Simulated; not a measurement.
Geometry optimisation, DFT PBEsol, scalar-relativistic, plane waves, PAW.

Input file:

```yaml
crystal:
  lattice:
    - [7.67918, 0.0, 0.0]
    - [3.83959, 6.650365, 0.0]
    - [0.0, 0.0, 17.418765]
  atoms:
    - { symbol: H, position: [0.16666666, 0.16666666, 0.05740935] }
    - { symbol: H, position: [0.66666664, 0.16666666, 0.05740935] }
    - { symbol: H, position: [0.16666666, 0.66666663, 0.05740935] }
    - { symbol: H, position: [0.66666664, 0.66666663, 0.05740935] }
    - { symbol: Si, position: [0.16666666, 0.16666666, 0.14352338] }
    - { symbol: Si, position: [0.66666664, 0.16666666, 0.14352338] }
    - { symbol: Si, position: [0.16666666, 0.66666663, 0.14352338] }
    - { symbol: Si, position: [0.66666664, 0.66666663, 0.14352338] }
    - { symbol: Si, position: [-0.16666666, 0.33333332, 0.18851813] }
    - { symbol: Si, position: [0.33333332, 0.33333332, 0.18851813] }
    - { symbol: Si, position: [-0.16666666, 0.83333329, 0.18851813] }
    - { symbol: Si, position: [0.33333332, 0.83333329, 0.18851813] }
    - { symbol: Si, position: [-0.16666666, 0.33333332, 0.32350238] }
    - { symbol: Si, position: [0.33333332, 0.33333332, 0.32350238] }
    - { symbol: Si, position: [-0.16666666, 0.83333329, 0.32350238] }
    - { symbol: Si, position: [0.33333332, 0.83333329, 0.32350238] }
    - { symbol: Si, position: [0.0, 0.0, 0.36849713] }
    - { symbol: Si, position: [0.49999998, 0.0, 0.36849713] }
    - { symbol: Si, position: [0.0, 0.49999997, 0.36849713] }
    - { symbol: Si, position: [0.49999998, 0.49999997, 0.36849713] }
    - { symbol: Si, position: [0.8333333, 0.83333329, 0.45403707] }
    - { symbol: Cl, position: [0.55555553, 1.22222216, 0.4247583] }
    - { symbol: Cl, position: [0.58465571, 0.93371244, 0.53716581] }
basis:
  ecutwfc: 420.0
kpoints:
  mp_grid: { grid: [2, 2, 1] }
hamiltonian:
  xc: pbesol
  pseudopotentials: { kind: paw, paw: { folder: soft_1 } }
scf:
  occupations: { method: gaussian, width: 0.02 }
  lower_state_search: "off"
relax:
  f_tol: 0.03
  max_steps: 60
  adjacent_minimum: "off"
  constraints: [{ sites: [0, 1, 2, 3, 4, 5, 6, 7] }]
```

Launched with:

```bash
$ dft run input.yaml --threads 2 --pin off --max-ram 5120MiB --backend cpu --events-out ev --progress --plain --runs-dir out
```

Problem. Where does it end, and by what steps?

Solution. The forces met the threshold. Limits of this set-up: thin slab, slab without dipole correction, no dispersion correction for a molecule that may bind weakly, PAW files made for another functional, a typed lattice constant that wasn't relaxed here. After 14 steps the energy has fallen by 5.750 eV; Cl22 moved furthest, 2.25 Å. Parted: Si14–Cl22 (2.30 → 3.56 Å), Si18–Cl22 (2.19 → 4.38 Å).

```json
{"step": "0", "energy less start (eV)": "0.0000", "largest force component (eV/Å)": "4.528", "accepted": "yes"}
{"step": "1", "energy less start (eV)": "-1.6614", "largest force component (eV/Å)": "3.157", "accepted": "yes"}
{"step": "2", "energy less start (eV)": "-2.7067", "largest force component (eV/Å)": "1.575", "accepted": "yes"}
{"step": "3", "energy less start (eV)": "-3.4834", "largest force component (eV/Å)": "1.709", "accepted": "yes"}
{"step": "4", "energy less start (eV)": "-4.0669", "largest force component (eV/Å)": "1.549", "accepted": "yes"}
{"step": "5", "energy less start (eV)": "-4.5947", "largest force component (eV/Å)": "1.220", "accepted": "yes"}
{"step": "6", "energy less start (eV)": "-4.9625", "largest force component (eV/Å)": "0.841", "accepted": "yes"}
{"step": "7", "energy less start (eV)": "-5.2163", "largest force component (eV/Å)": "0.596", "accepted": "yes"}
{"step": "8", "energy less start (eV)": "-5.4019", "largest force component (eV/Å)": "0.455", "accepted": "yes"}
{"step": "9", "energy less start (eV)": "-5.5458", "largest force component (eV/Å)": "0.347", "accepted": "yes"}
{"step": "10", "energy less start (eV)": "-5.6489", "largest force component (eV/Å)": "0.232", "accepted": "yes"}
{"step": "11", "energy less start (eV)": "-5.7157", "largest force component (eV/Å)": "0.141", "accepted": "yes"}
{"step": "12", "energy less start (eV)": "-5.7467", "largest force component (eV/Å)": "0.036", "accepted": "yes"}
{"step": "13", "energy less start (eV)": "-5.7497", "largest force component (eV/Å)": "0.032", "accepted": "yes"}
{"step": "14", "energy less start (eV)": "-5.7498", "largest force component (eV/Å)": "0.021", "accepted": "yes"}
```

```xyz
23
Lattice="7.6792 0.0000 0.0000 3.8396 6.6504 0.0000 0.0000 0.0000 17.4188" Properties=species:S:1:pos:R:3
H 1.920 1.108 1.000
H 5.759 1.108 1.000
H 3.840 4.434 1.000
H 7.679 4.434 1.000
Si 1.920 1.108 2.500
Si 5.759 1.108 2.500
Si 3.840 4.434 2.500
Si 7.679 4.434 2.500
Si 0.012 2.210 3.330
Si 3.828 2.209 3.329
Si 1.920 5.542 2.976
Si 5.760 5.556 3.329
Si 0.010 2.211 5.737
Si 3.829 2.211 5.737
Si 1.920 5.542 5.187
Si 5.759 5.555 5.736
Si -0.173 -0.099 6.396
Si 4.012 -0.099 6.396
Si 1.920 3.525 6.396
Si 5.759 3.326 6.420
Si 9.599 5.542 7.836
Cl 9.601 9.980 8.508
Cl 9.601 5.541 9.903
```

Whether the end is a true minimum wasn't checked by a vibrational analysis.

The run took 2.4 min on 2 threads of Arm Neoverse N1, on a shared host, peak memory 1.1 GiB.
